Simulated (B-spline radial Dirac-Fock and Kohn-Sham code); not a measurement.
**Bh³⁺: photoemission with 7720 eV photons**

System: bohrium as Bh³⁺, configuration [Rn] 5f14 6d4 (predicted ground configuration).

Input file task.json (cfg lists n, l and occupation; rrms is the nuclear radius in fm):

```json
{"items": [{
  "Z": 107,
  "q": 3,
  "cfg": [[1, 0, 2], [2, 0, 2], [2, 1, 6], [3, 0, 2], [3, 1, 6], [3, 2, 10], [4, 0, 2], [4, 1, 6], [4, 2, 10], [4, 3, 14], [5, 0, 2], [5, 1, 6], [5, 2, 10], [5, 3, 14], [6, 0, 2], [6, 1, 6], [6, 2, 4]],
  "A": 270,
  "rrms": 5.9733,
  "do": ["binding", "quiet", "photo", "scan"],
  "hv": [129.0, 300, 318.0, 600, 752.0, 1253.6, 2800.0, 4000, 4300.0, 5414.7, 6000, 7720.0, 12000, 17479.3, 21900.0, 22300.0]
}]}
```

Command: `python xray_run.py task.json out`

Method: Dirac-Hartree-Slater photoionisation with all multipoles and Dirac-Fock thresholds. Computed with a radial finite-basis atomic code. The asymmetry parameter β is from the dipole term alone. Kinetic energies are from the vacuum level. Open shells are spread statistically over j, without multiplet splitting.

| subshell | electrons | binding (eV) | kinetic (eV) | σ (kb) | β |
| --- | --- | --- | --- | --- | --- |
| 3p3/2 | 4 | 6565.3 | 1154.7 | 35.2 | 0.97 |
| 3d3/2 | 4 | 5830.3 | 1889.7 | 49.4 | 0.90 |
| 3d5/2 | 6 | 5473.4 | 2246.6 | 63.6 | 1.13 |
| 4s | 2 | 2574.3 | 5145.7 | 3.04 | 1.45 |
| 4p1/2 | 2 | 2344.3 | 5375.7 | 3.95 | 1.63 |
| 4p3/2 | 4 | 1782.3 | 5937.7 | 10.2 | 1.58 |
| 4d3/2 | 4 | 1426.6 | 6293.4 | 9.98 | 1.39 |
| 4d5/2 | 6 | 1331.4 | 6388.6 | 12.9 | 1.37 |
| 4f5/2 | 6 | 862.4 | 6857.6 | 3.98 | 1.03 |
| 4f7/2 | 8 | 835.7 | 6884.3 | 4.75 | 0.98 |
| 5s | 2 | 668.4 | 7051.6 | 0.965 | 1.50 |
| 5p1/2 | 2 | 568.0 | 7152.0 | 1.19 | 1.71 |
| 5p3/2 | 4 | 416.2 | 7303.8 | 2.80 | 1.65 |
| 5d3/2 | 4 | 268.7 | 7451.3 | 2.29 | 1.45 |
| 5d5/2 | 6 | 246.3 | 7473.7 | 2.91 | 1.39 |
| 5f5/2 | 6 | 74.33 | 7645.7 | 0.665 | 1.03 |
| 5f7/2 | 8 | 70.33 | 7649.7 | 0.779 | 0.97 |
| 6s | 2 | 138.3 | 7581.7 | 0.224 | 1.51 |
| 6p1/2 | 2 | 103.0 | 7617.0 | 0.244 | 1.72 |
| 6p3/2 | 4 | 73.80 | 7646.2 | 0.495 | 1.66 |
| 6d3/2 | 1.6 | 36.04 | 7684.0 | 0.100 | 1.46 |
| 6d5/2 | 2.4 | 34.27 | 7685.7 | 0.122 | 1.39 |

Branching ratios of the spin-orbit partners (statistical value in brackets): 3d 1.29 (1.50), 4p 2.58 (2.00), 4d 1.29 (1.50), 4f 1.19 (1.33), 5p 2.35 (2.00), 5d 1.27 (1.50), 5f 1.17 (1.33), 6p 2.03 (2.00), 6d 1.22 (1.50).
